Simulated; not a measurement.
Computed with an electronic-structure code on PBE0-D4/def2-TZVP structures; ΔE is electronic, products minus reactants. CCSD(T)/CBS is the MP2 limit (def2-TZVPP, def2-QZVPP) plus CCSD(T) − MP2 in def2-TZVPP, frozen cores. This one scheme is used for every species. Functionals use def2-TZVPP. One conformer a species, not always the lowest.

Reaction (formal exchange of groups at a B–N bond): `NBN` + propane → `CC(C)BN` + NH₃

| level | ΔE (eV) |
| --- | --- |
| r2SCAN-D4 | 1.05 |
| ωB97M-V | 1.03 |
| HF/def2-TZVPP | 1.20 |
| CCSD/CBS(def2) | 1.02 |

(1) What does CCSD(T)/CBS give? (Best estimate.)

Largest T1 diagnostic among the species: 0.011.

Results:

(1) The calculation gave: +0.99 eV. The listed levels differ from it by 0.06, 0.04, 0.21, 0.03 eV.

At CCSD(T), def2-SVP lies +0.09 eV from the extrapolated value and def2-TZVPP −0.01 eV. Leaving LDA and LC-ωPBE aside and taking each functional with its dispersion term where it has one, the values, not all of them listed here, spread over 0.12 eV, from revPBE-D4 to BHLYP-D4.

CCSD(T)/CBS has its own doubt, a few kJ/mol and more with outer-core shells, so smaller differences from it don't rank the levels.

Wall-clock times of runs on species here (4 to 15 atoms): LC-wPBE/def2-TZVPP single point, 0.75 s on 2 threads; PBE0-D4/def2-TZVP vibrational analysis (4 runs), 7.5 s to 3.7 min each on 2 to 4 threads. They ran on AMD EPYC 7R13 or Arm Neoverse V1 (where recorded). Some hosts were shared, and the program was a development build.
